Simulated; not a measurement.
Reactions of ClH₃S₂Si, SMILES `S[SiH](S)Cl`.

Isolated molecules relaxed with PBE0-D4/def2-TZVP; ΔE leaves out vibrations. CCSD(T)/CBS is the MP2 limit (def2-TZVPP, def2-QZVPP) plus CCSD(T) − MP2 in def2-TZVPP, frozen cores. This one scheme is used for every species. Elements past krypton have def2 core potentials. For Ga, Ge, Sn outer-core shells are correlated without core-valence functions, which leaves a few kJ/mol of doubt a bond. Scalar relativity is left out up to krypton. Each species was taken in one conformer, which may not be the lowest.

(1) Order these by ΔE at CCSD(T)/CBS, lowest first. (An estimate is asked.)
A. `S[SiH](S)Cl` + `[F][SnH]([Cl])[Cl]` → `S[SiH2]S` + `[F][Sn]([Cl])([Cl])[Cl]`
B. `S[SiH](S)Cl` + `C[O][Ge]([OH])([Cl])[Cl]` → `O[SiH](S)Cl` + `C[O][Ge]([SH])([Cl])[Cl]`
C. `S[SiH](S)Cl` + `O[SiH3]` → `[SiH3]O[SiH](S)Cl` + H₂S
D. `S[SiH](S)Cl` → H₂S + `S[Si]Cl`
E. `S[SiH](S)Cl` + `[AlH2][O][GaH2]` → `S[SiH](Cl)[O][GaH2]` + `[AlH2][SH]`
F. `S[SiH](S)Cl` + `CNC(N)[SiH3]` → `CN[SiH](S)Cl` + `NC([SiH3])S`
G. `S[SiH](S)Cl` + H₂S → `S[SiH](S)S` + HCl
H. `S[SiH](S)Cl` + `FCC(F)(F)F` → `FC[SiH](S)Cl` + `FC(F)(F)S`

Largest T1 diagnostic: 0.015, for `[AlH2][O][GaH2]`.

Answers

(1) C (-0.67 eV), B (-0.59 eV), E (-0.40 eV), F (-0.26 eV), A (+0.25 eV), G (+0.35 eV), H (+1.23 eV), D (+2.00 eV).

Wall times of runs on species here (2 to 15 atoms): PBE0-D4/def2-TZVPP single point (22 runs), 0.2 to 15 s each on 2 to 4 threads, plus one NVIDIA H100 GPU for one of the runs; PBE0-D4/def2-TZVP vibrational analysis (14 runs), 1.5 s to 2.6 min each on 2 to 4 threads. They ran on various AMD EPYC and Arm Neoverse processors (where recorded). Some hosts and some GPUs were shared, so the times are rough. The program was a development build.
